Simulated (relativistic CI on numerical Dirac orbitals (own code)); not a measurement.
Electric-dipole lines of Pa44+

Method of calculation: Dirac-Coulomb-Breit CI, separate exchange-only KLI orbitals for each configuration, model QED, unscaled Slater integrals (own radial code, finite nucleus).

Configurations in the expansion (outside the closed core [Ar] 3d10): 4s2.4p6.4d10.4f, 4s2.4p6.4d9.4f2, 4s2.4p5.4d10.4f2, 4s2.4p6.4d10.5s, 4s2.4p6.4d10.5p, 4s.4p6.4d10.4f2, 4s2.4p6.4d10.5d, 4s2.4p6.4d9.4f.5s, 4s2.4p6.4d10.5f, 4s2.4p6.4d9.4f.5p, 4s2.4p6.4d10.5g, 4s2.4p6.4d10.6s, 4s2.4p5.4d10.4f.5s, 4s2.4p6.4d10.6p, 4s2.4p6.4d9.4f.5f, 4s2.4p6.4d10.6d, 4s2.4p6.4d10.6f, 4s.4p6.4d10.5s2, 4s2.4p6.4d10.7s, 4s2.4p5.4d10.4f.5d, 4s2.4p6.4d10.7p, 4p6.4d10.4f3, 4p6.4d9.4f4, 4p5.4d10.4f4. Double excitations out of closed p, d and f shells are left out; levels of such configurations are missing from the list, as are those of other unlisted configurations, and high levels can miss mixing partners. These lack a partner that the ground configuration has and come out too high: 4s2.4p6.4d9.4f.5s, 4s2.4p6.4d9.4f.5p, 4s2.4p5.4d10.4f.5s, 4s2.4p6.4d9.4f.5f, 4s2.4p5.4d10.4f.5d.

```tsv
λ vac (Å)	Lower	Upper	A (s⁻¹)	log gf	S velocity/length
12.031	4s2.4p6.4d10.4f 2F°_7/2 [2]	4s2.4p5.4d10.4f.5s 2D_5/2 [374]	5.51e+12	-0.14	0.91
12.054	4s2.4p6.4d10.4f 2F°_7/2 [2]	4s2.4p5.4d10.4f.5s 2F_7/2 [370]	6.84e+12	0.08	0.91
12.080	4s2.4p6.4d10.4f 2F°_5/2 [1]	4s2.4p5.4d10.4f.5s 2F_5/2 [352]	7.60e+12	0.00	0.91
12.089	4s2.4p6.4d10.4f 2F°_5/2 [1]	4s2.4p5.4d10.4f.5s 4F_7/2 [351]	3.90e+12	-0.17	0.92
12.132	4s2.4p6.4d10.4f 2F°_5/2 [1]	4s2.4p5.4d10.4f.5s 2G_7/2 [349]	5.33e+12	-0.03	0.92
12.154	4s2.4p6.4d10.4f 2F°_7/2 [2]	4s2.4p5.4d10.4f.5s 2G_9/2 [361]	7.08e+12	0.20	0.92
12.663	4s2.4p6.4d10.4f 2F°_5/2 [1]	4s2.4p6.4d10.5g 2G_7/2 [335]	3.44e+13	0.82	0.89
12.830	4s2.4p6.4d10.4f 2F°_7/2 [2]	4s2.4p6.4d10.5g 2G_9/2 [336]	3.52e+13	0.94	0.89
13.986	4s2.4p6.4d10.4f 2F°_7/2 [2]	4s2.4p6.4d9.4f.5p 2F_7/2 [293]	3.84e+12	-0.05	1.00
13.988	4s2.4p6.4d10.4f 2F°_5/2 [1]	4s2.4p6.4d9.4f.5p 2F_5/2 [274]	5.10e+12	-0.05	1.00
14.036	4s2.4p6.4d10.4f 2F°_5/2 [1]	4s2.4p6.4d9.4f.5p 2G_7/2 [269]	5.15e+12	0.09	0.99
14.063	4s2.4p6.4d10.4f 2F°_7/2 [2]	4s2.4p6.4d9.4f.5p 2G_9/2 [289]	4.71e+12	0.15	1.00
14.716	4s2.4p6.4d10.4f 2F°_5/2 [1]	4s2.4p6.4d9.4f.5p 2F_5/2 [227]	3.26e+12	-0.20	0.93
14.756	4s2.4p6.4d10.4f 2F°_7/2 [2]	4s2.4p6.4d9.4f.5p 2F_7/2 [236]	4.67e+12	0.09	0.93
14.779	4s2.4p6.4d10.4f 2F°_7/2 [2]	4s2.4p6.4d9.4f.5p 2H_9/2 [235]	1.79e+12	-0.23	0.93
14.859	4s2.4p6.4d10.4f 2F°_7/2 [2]	4s2.4p6.4d9.4f.5p 2G_9/2 [232]	2.79e+12	-0.04	0.94
14.881	4s2.4p6.4d10.4f 2F°_5/2 [1]	4s2.4p6.4d9.4f.5p 2G_7/2 [223]	3.46e+12	-0.04	0.94
23.924	4s2.4p6.4d9.4f2 2L_15/2 [79]	4s2.4p5.4d10.4f2 2I°_13/2 [247]	5.28e+12	0.80	0.91
23.998	4s2.4p6.4d9.4f2 4K_13/2 [71]	4s2.4p5.4d10.4f2 4I°_11/2 [241]	5.20e+12	0.73	0.91
24.015	4s2.4p6.4d9.4f2 4K_11/2 [63]	4s2.4p5.4d10.4f2 4I°_9/2 [231]	5.41e+12	0.67	0.92
31.619	4s2.4p6.4d10.4f 2F°_5/2 [1]	4s2.4p6.4d9.4f2 2F_5/2 [106]	1.06e+13	0.98	0.69
31.744	4s2.4p6.4d10.4f 2F°_5/2 [1]	4s2.4p6.4d9.4f2 2D_3/2 [105]	4.25e+12	0.41	0.69
31.835	4s2.4p6.4d10.4f 2F°_7/2 [2]	4s2.4p6.4d9.4f2 2D_5/2 [109]	9.64e+12	0.94	0.68
31.862	4s2.4p6.4d10.4f 2F°_7/2 [2]	4s2.4p6.4d9.4f2 2F_7/2 [108]	1.01e+13	1.09	0.69
31.960	4s2.4p6.4d10.4f 2F°_5/2 [1]	4s2.4p6.4d9.4f2 2D_3/2 [104]	5.22e+12	0.50	0.68
32.788	4s2.4p6.4d10.4f 2F°_7/2 [2]	4s2.4p6.4d9.4f2 2G_9/2 [107]	6.48e+12	1.02	0.70
33.487	4s2.4p6.4d10.4f 2F°_5/2 [1]	4s2.4p6.4d9.4f2 2G_7/2 [97]	5.48e+12	0.87	0.69
38.848	4s2.4p6.4d10.4f 2F°_5/2 [1]	4s2.4p6.4d9.4f2 4H_7/2 [53]	4.98e+11	-0.05	0.66
39.400	4s2.4p6.4d10.4f 2F°_7/2 [2]	4s2.4p6.4d9.4f2 4F_7/2 [59]	3.55e+11	-0.18	0.63
39.672	4s2.4p6.4d9.4f2 4I_15/2 [35]	4s2.4p5.4d10.4f2 4H°_13/2 [138]	1.09e+12	0.56	0.85
39.794	4s2.4p6.4d9.4f2 4K_17/2 [36]	4s2.4p5.4d10.4f2 2K°_15/2 [137]	1.53e+12	0.76	0.86
39.797	4s2.4p6.4d9.4f2 4I_13/2 [24]	4s2.4p5.4d10.4f2 4H°_11/2 [130]	1.18e+12	0.53	0.85
39.807	4s2.4p6.4d9.4f2 2L_17/2 [22]	4s2.4p5.4d10.4f2 4I°_15/2 [129]	1.53e+12	0.76	0.86
39.814	4s2.4p6.4d9.4f2 2K_13/2 [6]	4s2.4p5.4d10.4f2 2I°_11/2 [114]	1.59e+12	0.66	0.86
39.836	4s2.4p6.4d9.4f2 4G_7/2 [5]	4s2.4p5.4d10.4f2 4G°_7/2 [113]	6.49e+11	0.09	0.88
39.865	4s2.4p6.4d9.4f2 4K_15/2 [17]	4s2.4p5.4d10.4f2 4I°_13/2 [123]	1.55e+12	0.71	0.86
39.965	4s2.4p6.4d9.4f2 4F_3/2 [3]	4s2.4p5.4d10.4f2 4G°_5/2 [112]	7.53e+11	0.03	0.85
39.989	4s2.4p6.4d9.4f2 4I_11/2 [9]	4s2.4p5.4d10.4f2 4H°_9/2 [117]	1.15e+12	0.44	0.86
40.007	4s2.4p6.4d9.4f2 4F_5/2 [4]	4s2.4p5.4d10.4f2 4G°_5/2 [112]	6.32e+11	-0.04	0.87
40.007	4s2.4p6.4d9.4f2 4H_13/2 [20]	4s2.4p5.4d10.4f2 4G°_11/2 [125]	1.39e+12	0.60	0.86
40.063	4s2.4p6.4d9.4f2 4H_13/2 [45]	4s2.4p5.4d10.4f2 4G°_11/2 [144]	1.22e+12	0.55	0.86
40.090	4s2.4p6.4d9.4f2 2H_9/2 [14]	4s2.4p5.4d10.4f2 2G°_7/2 [120]	1.28e+12	0.39	0.87
40.298	4s2.4p6.4d9.4f2 4G_7/2 [11]	4s2.4p5.4d10.4f2 4F°_5/2 [118]	9.52e+11	0.14	0.88
40.329	4s2.4p6.4d9.4f2 4H_11/2 [18]	4s2.4p5.4d10.4f2 4G°_9/2 [121]	9.47e+11	0.36	0.86
40.372	4s2.4p6.4d9.4f2 4H_9/2 [7]	4s2.4p5.4d10.4f2 4G°_7/2 [113]	8.30e+11	0.21	0.86
```

Terms are leading LS components. Brackets give the number of a level in order of energy, since labels repeat. The list gives strong lines, with weight on those to low levels, among the lowest 400 of 2364 levels, so that lines to higher ones, which can be the strongest, are missing. Levels whose partners in the same complex of configurations lie outside the list can be far off, and so can their lines. Rates are taken at the computed energies, electric ones in the length gauge. A velocity-to-length ratio far from 1 marks an uncertain rate.

At this charge energies of transitions that change n are usually good to better than 1 %, and those within a shell (Δn = 0) to a few per cent.

LS names give the leading component of a level, which can be under half, so a name can repeat, a term be missing and a line seem to break the LS rules.

The calculation behind this needed 2.5 s of wall time on one thread of Arm Neoverse V2. The host was shared with other jobs.
